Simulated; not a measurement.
Task: Valence configurations of Ra II (all share [Rn]). Calculated with a radial shooting solver on a logarithmic mesh with Libxc functionals: scalar-relativistic Kohn-Sham, r2SCAN, spin-polarised, spherical densities, finite nucleus; open shells are filled with parallel spins first (spin-orbit coupling, left out, can overturn this in heavy ions); meta-GGA in the generalised Kohn-Sham scheme; Fermi nuclear charge, rms radius 5.7211 fm. Order these by energy: 6d0.5 7s0.5; 5f0.5 7s0.5; 7p1; 7s1; 5f1; 6d1.

Result: From the lowest, in eV above it: 7s1 0.000; 6d0.5 7s0.5 0.939; 6d1 1.759; 5f0.5 7s0.5 2.959; 7p1 3.042; 5f1 5.676. NIST lists [Rn] 7s1 as the ground configuration; this level of theory agrees among the configurations tried. The energies are those of spherical high-spin densities, not of single terms.

Cost: 6 timed runs behind this took 0.27 to 0.41 s of wall time each (median 0.3 s), on one thread (processor not recorded).
